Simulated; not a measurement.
Values are calculated unless marked as measured or tabulated.
All-electron atom: Sg7+ in [Hg] 5f14 6p(1/2: 2, 3/2: 3) (not the ground configuration). Code: a radial shooting solver on a logarithmic mesh with Libxc functionals. Model: Dirac Kohn-Sham, PBE, spin-unpolarised, spherical densities, finite nucleus; Fermi nuclear charge, rms radius 5.97 fm (estimated from 0.836 A^(1/3) + 0.57 fm).

Radial electron density D(r) = 4 pi r^2 rho(r):

```
   r/bohr * D(r) (the largest magnitude, 213, reaches the edge; | marks zero)
0.0006317 |       *
0.0007295 |        *
0.0008425 |          *
 0.000973 |            *
 0.001124 |              *
 0.001298 |                 *
 0.001499 |                   *
 0.001731 |                      *
 0.001999 |                          *
 0.002327 |                             *
 0.002688 |                                *
 0.003104 |                                    *
 0.003585 |                                       *
  0.00414 |                                          *
 0.004781 |                                            *
 0.005521 |                                             *
 0.006377 |                                              *
 0.007364 |                                              *
 0.008505 |                                             *
 0.009822 |                                           *
  0.01134 |                                         *
   0.0131 |                                       *
  0.01513 |                                       *
  0.01747 |                                        *
  0.02018 |                                           *
   0.0233 |                                               *
  0.02691 |                                                   *
  0.03108 |                                                     *
   0.0359 |                                                      *
  0.04146 |                                                   *
  0.04826 |                                               *
  0.05574 |                                            *
  0.06437 |                                             *
  0.07434 |                                                *
  0.08585 |                                                    *
  0.09915 |                                                      *
   0.1145 |                                                  *
   0.1322 |                                           *
   0.1527 |                                     *
   0.1764 |                                    *
   0.2037 |                                       *
   0.2352 |                                         *
   0.2717 |                                     *
   0.3138 |                             *
   0.3624 |                    *
   0.4185 |                *
   0.4833 |               *
   0.5582 |               *
   0.6446 |              *
   0.7444 |           *
   0.8597 |        *
    1.001 |      *
    1.156 |    *
    1.335 |  *
    1.542 | *
     1.78 |*
    2.056 *
    2.375 *
    2.743 *
    3.167 *
    3.658 *
```

D(r) has 5 maxima, at r = 0.00648, 0.0337, 0.0968, 0.232, 0.532 bohr, and minima at 0.0147, 0.0594, 0.168, 0.464 bohr, inside which lie 2.18, 10.66, 30.39, 63.63 electrons.

Time and hardware: the run behind this took 0.4 s of wall time on one thread (processor not recorded).
